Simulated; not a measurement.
Values are calculated unless marked as measured or tabulated.
The mean radii <r> (bohr) of the occupied orbitals of an atom or ion are listed with their occupations. Code: a radial shooting solver on a logarithmic mesh with Libxc functionals. Model: scalar-relativistic Kohn-Sham, SCAN, spin-unpolarised, spherical densities, finite nucleus; meta-GGA in the generalised Kohn-Sham scheme; Fermi nuclear charge, rms radius of each element as measured or else 0.836 A^(1/3) + 0.57 fm.

orbital  occ.      <r>
1s          2  0.01388
2s          2  0.05824
2p          6  0.05412
3s          2   0.1502
3p          6   0.1542
3d         10   0.1403
4s          2   0.3258
4p          6   0.3502
4d         10   0.3641
4f         14   0.3623
5s          2   0.6833
5p          6   0.7680
5d         10   0.9068
6s          2    1.514
6p          6    1.864
7s          1    3.810
5f          2    1.578
6d          1    3.000

Name the element and its charge.

Answer. Z = 91, protactinium, charge +1: Pa+ in [Rn] 5f2 6d1 7s1. The 1s radius gives Z: for a bare nucleus <r> = (2 gamma + 1)/(2Z) with gamma = sqrt(1 - (Z/c)^2), 0.01371 bohr for Z = 91, and screening makes it slightly larger (0.01388 here). The occupations add up to 90, and the charge is Z minus that.

Cost: the run behind this took 0.22 s on one thread of Arm Neoverse N1. The host was shared with other jobs.
